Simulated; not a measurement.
A geometry optimisation was started from the structure below. [AlI2]+ (intended: SMILES [I][Al+][I]), every atom displaced at random, sigma 0.20 A.

```xyz
3

Al    -0.1576    -0.1543     0.2646
I     -0.2521     2.1808    -1.6559
I      0.4097    -2.0266     1.3913
```
Charge +1, spin multiplicity 1.

Problem. Describe the outcome of relaxing it with PBE0-D3(BJ)/def2-TZVP with def2 ECPs, restricted as run.

Solution. After 6 energy evaluations the energy has fallen by 159.0 kJ/mol and the intended bonds are there. The end point (D∞h): minimum.

Final geometry:
```xyz
3

Al    -0.0001     0.0000     0.0001
I     -0.3081     1.8974    -1.3661
I      0.3082    -1.8975     1.3660
```

Bonds are judged by distance (1.2 times the sum of covalent radii, 1.32 for bridging hydrogen, 1.5 where pieces are held stiffly; atoms across a flat four-ring of two O, N, S or halogen bridges, and doubly bridged s-block atoms, are not joined).
